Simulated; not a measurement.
Ionisation ladder of fermium, from Fm22+ to Fm43+. Each ion is in the ground configuration listed by NIST, and IE = E(next ion) - E(this ion). All-electron calculation, scalar-relativistic Kohn-Sham, BLYP, spin-polarised, spherical densities, finite nucleus; open shells are filled with parallel spins first (spin-orbit coupling, left out, can overturn this in heavy ions); Fermi nuclear charge, rms radius 5.89 fm (estimated from 0.836 A^(1/3) + 0.57 fm). Program: a radial shooting solver on a logarithmic mesh with Libxc functionals.

species           configuration  E (hartree)  IE, Delta-SCF (eV)  -e(HOMO) (eV)     HOMO  <r> HOMO (bohr)  IE, NIST (eV)    kind  error (eV)
Fm22+            [Xe] 4f14 5d10  -34533.3601              623.90         608.37       5d            0.684            616  theory        +7.9
Fm23+             [Xe] 4f14 5d9  -34510.4322              656.09         640.43  5d down            0.678            647  theory        +9.1
Fm24+             [Xe] 4f14 5d8  -34486.3213              688.57         672.79  5d down            0.672            680  theory        +8.6
Fm25+             [Xe] 4f14 5d7  -34461.0169              721.31         705.42  5d down            0.667            716  theory        +5.3
Fm26+             [Xe] 4f14 5d6  -34434.5094              754.30         738.31  5d down            0.661            749  theory        +5.3
Fm27+             [Xe] 4f14 5d5  -34406.7893              796.47         779.97    5d up            0.655            782  theory       +14.5
Fm28+             [Xe] 4f14 5d4  -34377.5195              830.82         814.20    5d up            0.650            837  theory        -6.2
Fm29+             [Xe] 4f14 5d3  -34346.9874              865.42         848.70    5d up            0.645            871  theory        -5.6
Fm30+             [Xe] 4f14 5d2  -34315.1836              900.23         883.43    5d up            0.640            909  theory        -8.8
Fm31+             [Xe] 4f14 5d1  -34282.1007              935.17         918.34    5d up            0.636            944  theory        -8.8
Fm32+                 [Xe] 4f14  -34247.7337              1140.2         1122.3       5p            0.586           1110  theory       +30.2
Fm33+    [Kr] 4d10 4f14 5s2 5p5  -34205.8338              1177.8         1160.0  5p down            0.583           1150  theory       +27.8
Fm34+    [Kr] 4d10 4f14 5s2 5p4  -34162.5505              1215.5         1197.7  5p down            0.579           1190  theory       +25.5
Fm35+    [Kr] 4d10 4f14 5s2 5p3  -34117.8834              1262.2         1243.9    5p up            0.576           1230  theory       +32.2
Fm36+    [Kr] 4d10 4f14 5s2 5p2  -34071.4978              1301.0         1282.7    5p up            0.573           1370  theory       -69.0
Fm37+    [Kr] 4d10 4f14 5s2 5p1  -34023.6868              1339.6         1321.5    5p up            0.570           1420  theory       -80.4
Fm38+        [Kr] 4d10 4f14 5s2  -33974.4576              1564.5         1544.7       5s            0.521           1550  theory       +14.5
Fm39+        [Kr] 4d10 4f14 5s1  -33916.9633              1610.6         1590.5    5s up            0.518           1600  theory       +10.6
Fm40+            [Kr] 4d10 4f14  -33857.7749              1917.1         1881.0       4f            0.291           1770  theory      +147.1
Fm41+            [Kr] 4d10 4f13  -33787.3231              1991.4         1954.9  4f down            0.288           1850  theory      +141.4
Fm42+            [Kr] 4d10 4f12  -33714.1412              2066.6         2029.7  4f down            0.286           1940  theory      +126.6
Fm43+            [Kr] 4d10 4f11  -33638.1939              2142.8         2105.5  4f down            0.283           2030  theory      +112.8

Reference values: NIST Atomic Spectra Database (exp. = measured, semi-emp. = semi-empirical, theory = theoretical value adopted there). The ionisation energy per charge of the ion left behind rises most, in proportion, at Fm32+ ([Xe] 4f14), from 29.224 to 34.550 eV. Open shells are spherical and high-spin; term and fine-structure splittings are not resolved. Spin-orbit splitting is averaged out at the scalar-relativistic level.

Timing: 23 timed runs behind this took 0.28 to 0.37 s of wall time each (median 0.35 s), on one thread (processor not recorded).
